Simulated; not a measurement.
Sc, 21 electrons, occupied as [Ar] 4s2 4f1 (not the ground configuration).

Calculated with a radial shooting solver on a logarithmic mesh with Libxc functionals: non-relativistic Kohn-Sham, revPBE, spin-polarised, spherical densities, point nucleus; open shells are filled with parallel spins first.

Energy parts (Ry):
total: -1520.46223
kinetic: 1519.06290
electron-nucleus: -3583.86684
Hartree: 621.20826
exchange-correlation: -76.86654

Orbitals (lengths in bohr, moments of r in powers of bohr; r(max) is where P^2 peaks):
\begin{tabular}{lrrr}
orbital & occ. & eigenvalue (Ry) & r(max) \\ \hline
1s up & 1 & -322.0996 & 0.04835 \\
1s down & 1 & -322.0996 & 0.04835 \\
2s up & 1 & -35.39748 & 0.2859 \\
2s down & 1 & -35.39748 & 0.2859 \\
2p up & 3 & -29.36615 & 0.2334 \\
2p down & 3 & -29.36615 & 0.2334 \\
3s up & 1 & -4.79313 & 0.9279 \\
3s down & 1 & -4.79313 & 0.9279 \\
3p up & 3 & -3.23855 & 0.9617 \\
3p down & 3 & -3.23855 & 0.9617 \\
4s up & 1 & -0.69030 & 2.818 \\
4s down & 1 & -0.68993 & 2.818 \\
4f up & 1 & -0.03566 & 15.95 \\
\end{tabular}

The highest occupied level is 4f up at -0.485 eV. Summed over all electrons, <r^2> = 322.0 bohr^2, which gives a Langevin (diamagnetic) susceptibility term of -255 x 10^-6 cm^3/mol. Spin moment in Bohr magnetons: 1. The density falls to 0.001 e/bohr^3 at r = 4.57 bohr. Virial ratio -V/T = 2.00092.

Empty levels of this run are not shown, since the potential may be unsettled where no density lies.

Run time: the calculation behind this needed 0.35 s of wall time on one thread (processor not recorded).
